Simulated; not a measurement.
Program: an electronic-structure code. Geometries: PBE0-D4/def2-TZVP. ΔE: electronic, gas phase. CBS: MP2 limit from def2 TZ/QZ plus the TZ coupled-cluster correction, frozen cores. DFT in def2-TZVPP. B3LYP here is the variant with VWN-RPA as its local correlation; programs differ in this. For Ge outer-core shells are correlated without core-valence functions, which leaves a few kJ/mol of doubt a bond. Scalar relativity is left out up to krypton. Each species was taken in one conformer, which may not be the lowest.

Consider the redistribution: `S[SiH2][GeH3]` + `C=CO[SiH2][SiH3]` → `[SiH3][SiH2]O[SiH2]S` + `C=[CH][GeH3]`.

`S[SiH2][GeH3]`:

Z-matrix (Å, degrees):
```
Si
Ge 1 2.378
S 1 2.143 2 110.9
H 1 1.485 2 111.1 3 115.5
H 1 1.488 2 110.3 3 -123.9
H 2 1.539 1 111.4 3 176.3
H 2 1.539 1 109.3 3 56.7
H 2 1.536 1 110.3 3 -62.5
H 3 1.344 1 94.8 2 -55.2
```

`C=CO[SiH2][SiH3]`:

Cartesian coordinates in Å:
```
C 2.056 -0.954 1.551
C 1.031 -0.163 1.277
O 0.978 0.613 0.168
Si -0.413 1.274 -0.454
Si -1.687 -0.327 -1.600
H 2.055 -1.532 2.464
H 2.904 -1.031 0.882
H 0.177 -0.080 1.950
H 0.035 2.362 -1.357
H -1.218 1.851 0.662
H -2.913 0.320 -2.143
H -2.094 -1.419 -0.675
H -0.912 -0.912 -2.726
```

`[SiH3][SiH2]O[SiH2]S`:

Z-matrix (Å, degrees):
```
Si
Si 1 2.346
H 1 1.488 2 110.8
H 1 1.488 2 110.6 3 120.5
H 1 1.489 2 109.2 3 -120.0
O 2 1.650 1 111.7 3 -59.7
H 2 1.488 1 109.9 3 62.2
H 2 1.486 1 110.4 3 -178.5
Si 6 1.632 2 139.2 1 46.6
S 9 2.131 6 112.6 2 36.6
H 9 1.482 6 110.5 2 -79.2
H 9 1.479 6 107.0 2 158.7
H 10 1.344 9 94.6 6 70.7
```

`C=[CH][GeH3]`:

Z-matrix (Å, degrees):
```
Ge
C 1 1.938
H 1 1.539 2 110.6
H 1 1.538 2 108.6 3 -120.2
H 1 1.539 2 110.6 3 119.5
C 2 1.327 1 123.1 3 120.1
H 2 1.088 1 118.1 3 -59.9
H 6 1.087 2 121.9 1 -180.0
H 6 1.086 2 122.0 1 0.0
```

```csv
level,ΔE (kcal/mol),difference from CCSD(T)/CBS
B3LYP-D4,-34.2,2.9
ωB97M-V,-35.6,1.5
B2PLYP,-35.5,1.6
PBE,-27.9,9.2
PBE0,-30.4,6.7
HF/def2-TZVPP,-39.0,-1.9
MP2/def2-TZVPP,-39.1,-2.0
SCS-MP2/def2-TZVPP,-39.1,-2.0
SCS-MP2/def2-QZVPP,-39.4,-2.3
MP2/CBS(def2),-39.4,-2.3
CCSD(T)/CBS,-37.1,0
```

Largest T1 diagnostic among the species: 0.013.

From PBE to PBE0 (25 % exact exchange), in def2-TZVPP and without D4, ΔE moves by −2.5 kcal/mol. The D4 term adds −1.5 kcal/mol with B3LYP and −0.8 kcal/mol with PBE0; it sums over pairs of atoms, weighted by their polarisabilities, and B3LYP, whose exchange is more repulsive, gets the larger term.

CCSD(T)/CBS has its own doubt, a few kJ/mol and more with outer-core shells, so smaller differences from it don't rank the levels.

Wall-clock times of runs on species here (9 to 13 atoms): PBE0-D4/def2-TZVPP single point (4 runs), 3.1 to 8.5 s each; B3LYP-D4/def2-TZVPP single point (4 runs), 4.8 to 12 s each; wB97M-V/def2-TZVPP single point (4 runs), 13 to 31 s each; MP2/def2-QZVPP single point (4 runs), 23 to 52 s each; CCSD(T)/def2-TZVPP single point (4 runs), 85 s to 16 min each; PBE0-D4/def2-TZVP vibrational analysis (3 runs), 2 to 4.4 min each. They ran on 2 to 4 threads of Arm Neoverse N1 or Arm Neoverse V1 (where recorded). Some hosts were shared with other jobs. The program was a development build.
